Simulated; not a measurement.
Steps of a relaxation of CH₉AlSSi₂ with RKS PBE0-D4/def2-TZVP.

```sh
$ dft run in.yaml --threads 4 --pin off --events-out ev --progress --plain --max-ram 10444MiB
```

```yaml
crystal:
  periodic: [false, false, false]
  atoms:
    - {symbol: Al, position_ang: [-1.214455, 0.993984, 1.132062]}
    - {symbol: C, position_ang: [-0.501815, -0.478152, -0.004282]}
    - {symbol: Si, position_ang: [-0.501853, -2.277524, 0.550675]}
    - {symbol: S, position_ang: [1.119933, 0.373607, 0.505429]}
    - {symbol: Si, position_ang: [1.509893, 1.563308, -1.283802]}
    - {symbol: H, position_ang: [-1.607104, 2.364636, 0.408796]}
    - {symbol: H, position_ang: [-1.434481, 0.688329, 2.683618]}
    - {symbol: H, position_ang: [-0.646510, -0.381708, -1.099789]}
    - {symbol: H, position_ang: [0.555579, -3.100325, -0.141408]}
    - {symbol: H, position_ang: [-0.262817, -2.347855, 2.033952]}
    - {symbol: H, position_ang: [-1.854166, -2.862158, 0.236109]}
    - {symbol: H, position_ang: [1.927819, 0.630385, -2.384632]}
    - {symbol: H, position_ang: [0.269378, 2.307159, -1.682299]}
    - {symbol: H, position_ang: [2.627498, 2.497415, -0.925529]}
basis:
  gaussian: {orbitals: def2-TZVP}
hamiltonian: {xc: pbe0, dispersion: d4}
relax: {f_tol: 0.005, max_steps: 150}
```

Positions (Å) and forces (eV/Å) along the path, 9 of 10 steps:

```xyz
14
step=1 energy=-34358.1536 eV
Al   -1.214    0.994    1.132    0.235   -0.089   -0.127
C    -0.502   -0.478   -0.004    0.117    0.020   -0.157
Si   -0.502   -2.278    0.551    0.022    0.085   -0.024
S     1.120    0.374    0.505   -0.420    0.072   -0.469
Si    1.510    1.563   -1.284   -0.038   -0.084    0.145
H    -1.607    2.365    0.409    0.026   -0.167    0.091
H    -1.434    0.688    2.684    0.015    0.036   -0.184
H    -0.647   -0.382   -1.100    0.105   -0.032    0.554
H     0.556   -3.100   -0.141   -0.227    0.185    0.146
H    -0.263   -2.348    2.034   -0.047    0.029   -0.317
H    -1.854   -2.862    0.236    0.284    0.131    0.065
H     1.928    0.630   -2.385   -0.099    0.194    0.253
H     0.269    2.307   -1.682    0.272   -0.178    0.099
H     2.627    2.497   -0.926   -0.246   -0.202   -0.075
14
step=2 energy=-34358.2031 eV
Al   -1.192    0.999    1.116    0.115   -0.075   -0.061
C    -0.500   -0.472   -0.010    0.161   -0.006   -0.002
Si   -0.493   -2.259    0.540   -0.046    0.102   -0.031
S     1.113    0.362    0.504   -0.259    0.005   -0.121
Si    1.488    1.542   -1.263    0.013   -0.030    0.058
H    -1.598    2.356    0.402    0.010   -0.021    0.007
H    -1.418    0.695    2.655    0.001    0.001   -0.022
H    -0.627   -0.374   -1.095    0.001   -0.017    0.162
H     0.554   -3.071   -0.148   -0.049    0.049    0.032
H    -0.253   -2.323    2.009   -0.004    0.007   -0.075
H    -1.834   -2.837    0.231    0.071    0.012    0.020
H     1.898    0.612   -2.349   -0.021    0.055    0.047
H     0.255    2.272   -1.652    0.064   -0.043    0.020
H     2.595    2.469   -0.911   -0.057   -0.038   -0.033
14
step=4 energy=-34358.2096 eV
Al   -1.179    0.995    1.112   -0.008    0.009    0.013
C    -0.494   -0.473   -0.012    0.020   -0.020    0.010
Si   -0.494   -2.250    0.537   -0.017    0.000   -0.005
S     1.098    0.360    0.503   -0.011    0.002   -0.006
Si    1.481    1.535   -1.255    0.022    0.017    0.000
H    -1.582    2.350    0.395    0.001    0.001   -0.001
H    -1.412    0.690    2.647    0.000    0.000    0.001
H    -0.631   -0.372   -1.090   -0.009    0.001   -0.011
H     0.551   -3.058   -0.148    0.005   -0.004   -0.002
H    -0.251   -2.311    2.001    0.005    0.001    0.006
H    -1.829   -2.833    0.233   -0.005   -0.005    0.000
H     1.895    0.612   -2.340    0.001   -0.005    0.000
H     0.251    2.261   -1.649   -0.006   -0.002   -0.002
H     2.581    2.464   -0.904    0.001    0.006   -0.003
14
step=5 energy=-34358.2097 eV
Al   -1.179    0.995    1.113   -0.002    0.004    0.008
C    -0.494   -0.474   -0.012    0.009   -0.007   -0.004
Si   -0.496   -2.251    0.538   -0.004    0.000   -0.001
S     1.097    0.361    0.500   -0.005    0.001   -0.001
Si    1.484    1.538   -1.257    0.004    0.001    0.000
H    -1.582    2.349    0.396    0.000   -0.001   -0.001
H    -1.413    0.690    2.648    0.001    0.001   -0.001
H    -0.635   -0.373   -1.089   -0.003    0.001    0.000
H     0.550   -3.060   -0.148   -0.001   -0.001    0.000
H    -0.251   -2.313    2.002    0.002    0.000    0.000
H    -1.830   -2.834    0.234    0.000    0.000    0.001
H     1.899    0.614   -2.340    0.002    0.002    0.000
H     0.253    2.262   -1.651    0.001   -0.002   -0.003
H     2.583    2.468   -0.905   -0.003    0.001    0.001
14
step=6 energy=-34358.2098 eV
Al   -1.175    0.995    1.115    0.008   -0.005   -0.014
C    -0.493   -0.476   -0.011   -0.002    0.001    0.022
Si   -0.498   -2.253    0.537    0.000   -0.001   -0.003
S     1.099    0.358    0.499   -0.006    0.000   -0.001
Si    1.484    1.540   -1.256   -0.007    0.000   -0.007
H    -1.573    2.346    0.389   -0.005    0.006    0.006
H    -1.409    0.696    2.651    0.000   -0.002    0.003
H    -0.639   -0.372   -1.088    0.002    0.000   -0.008
H     0.541   -3.067   -0.153    0.000   -0.001    0.001
H    -0.246   -2.316    2.001    0.001    0.001   -0.001
H    -1.837   -2.831    0.239   -0.002    0.000    0.001
H     1.917    0.620   -2.337    0.003    0.005    0.001
H     0.246    2.249   -1.659    0.008   -0.005    0.000
H     2.569    2.483   -0.898    0.000    0.000    0.001
14
step=7 energy=-34358.2100 eV
Al   -1.173    0.995    1.115    0.005   -0.005   -0.011
C    -0.494   -0.477   -0.011   -0.008    0.008    0.010
Si   -0.500   -2.254    0.538    0.004   -0.001    0.002
S     1.099    0.358    0.497   -0.003   -0.001   -0.004
Si    1.485    1.541   -1.257   -0.002    0.002   -0.005
H    -1.573    2.346    0.392   -0.003    0.003    0.002
H    -1.406    0.696    2.652    0.002   -0.002    0.003
H    -0.642   -0.373   -1.087    0.004   -0.001   -0.004
H     0.536   -3.070   -0.155   -0.002    0.000   -0.001
H    -0.244   -2.317    2.000    0.000    0.000   -0.001
H    -1.841   -2.830    0.244    0.000    0.001    0.000
H     1.930    0.625   -2.337    0.001    0.000    0.003
H     0.246    2.242   -1.667    0.003   -0.004    0.002
H     2.563    2.490   -0.894   -0.001    0.000    0.002
14
step=8 energy=-34358.2100 eV
Al   -1.171    0.995    1.115    0.002   -0.002    0.000
C    -0.494   -0.478   -0.011   -0.008    0.011   -0.004
Si   -0.503   -2.255    0.537    0.000   -0.002    0.003
S     1.099    0.356    0.494    0.002   -0.001    0.005
Si    1.487    1.541   -1.259    0.004   -0.004    0.001
H    -1.573    2.348    0.395    0.000   -0.001   -0.001
H    -1.399    0.697    2.653    0.001   -0.002    0.001
H    -0.644   -0.373   -1.087    0.002   -0.003   -0.001
H     0.526   -3.074   -0.161    0.000    0.001   -0.001
H    -0.239   -2.318    1.998    0.000    0.000    0.000
H    -1.847   -2.826    0.251    0.000    0.000    0.000
H     1.952    0.629   -2.333   -0.001    0.005    0.001
H     0.242    2.226   -1.678    0.001    0.001   -0.002
H     2.550    2.503   -0.886   -0.004   -0.001   -0.003
14
step=9 energy=-34358.2101 eV
Al   -1.170    0.995    1.116    0.000    0.001    0.002
C    -0.495   -0.478   -0.011   -0.003    0.006   -0.006
Si   -0.504   -2.254    0.538    0.000   -0.003    0.001
S     1.099    0.356    0.494    0.002    0.000    0.001
Si    1.487    1.540   -1.259    0.004    0.002   -0.002
H    -1.574    2.348    0.396    0.001   -0.001    0.000
H    -1.396    0.695    2.653    0.000    0.000    0.000
H    -0.644   -0.373   -1.087    0.000   -0.003    0.001
H     0.524   -3.075   -0.163    0.000    0.000    0.000
H    -0.238   -2.318    1.998    0.000    0.000    0.000
H    -1.848   -2.825    0.253    0.000    0.000    0.000
H     1.958    0.631   -2.332   -0.001    0.000    0.002
H     0.242    2.221   -1.681   -0.002    0.000    0.001
H     2.546    2.507   -0.885   -0.002   -0.002    0.000
14
step=10 energy=-34358.2101 eV
Al   -1.170    0.995    1.116    0.000    0.001    0.001
C    -0.495   -0.477   -0.012    0.000    0.003   -0.003
Si   -0.504   -2.254    0.537    0.000   -0.001    0.001
S     1.099    0.355    0.494    0.000   -0.002    0.000
Si    1.487    1.540   -1.259    0.001    0.002    0.001
H    -1.573    2.348    0.396    0.000    0.000    0.000
H    -1.396    0.695    2.653    0.000    0.000   -0.001
H    -0.644   -0.373   -1.088    0.000   -0.001    0.000
H     0.523   -3.074   -0.163    0.000    0.000    0.000
H    -0.238   -2.318    1.998    0.000    0.000    0.000
H    -1.849   -2.825    0.253    0.000    0.000    0.000
H     1.960    0.631   -2.332    0.000    0.000    0.001
H     0.241    2.220   -1.681    0.000    0.000    0.000
H     2.545    2.508   -0.884    0.000    0.000   -0.001
```

Hardware: 4 threads of an Arm Neoverse V2 on a shared host. Wall time 58 s, peak host memory 0.81 GiB.
